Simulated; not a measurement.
C3H3Cl, SMILES `C=C[C]Cl` (singlet; the order of the spin states depends on the level; C–C–C–Cl torsion 44°) (charge 0, multiplicity 1). This singlet lies 0.08 eV above the relaxed triplet at the level B3LYP/cc-pVTZ // PBE0-D3(BJ)/def2-TZVP; other levels give the other order.

Cartesian coordinates (Å):
SMILES: C([C]Cl)=C
```xyz
7

C     -0.8546     0.3381    -0.0642
C      0.0548    -0.6303     0.1343
C      1.4400    -0.5152    -0.2248
Cl     2.1071     0.9871     0.2055
H     -0.5504     1.3417    -0.3389
H     -1.9174     0.1265    -0.0391
H     -0.2794    -1.6479     0.3272
```
Charge 0, spin multiplicity 1.

The restricted HF start is unstable towards unrestricted orbitals.

Problem. Give the natural occupations of the active orbitals, the CASSCF energy and the corrected energy for frozen-core fic-MRCISD+Q@CASSCF(6e,6o)/cc-pVTZ // PBE0-D3(BJ)/def2-TZVP.

Solution. 
natural occupations: 1.98, 1.94, 1.91, 0.10, 0.06, 0.02
CASSCF energy: -574.8445 Ha
corrected energy: -575.4654 Ha
weight of the reference: 0.861
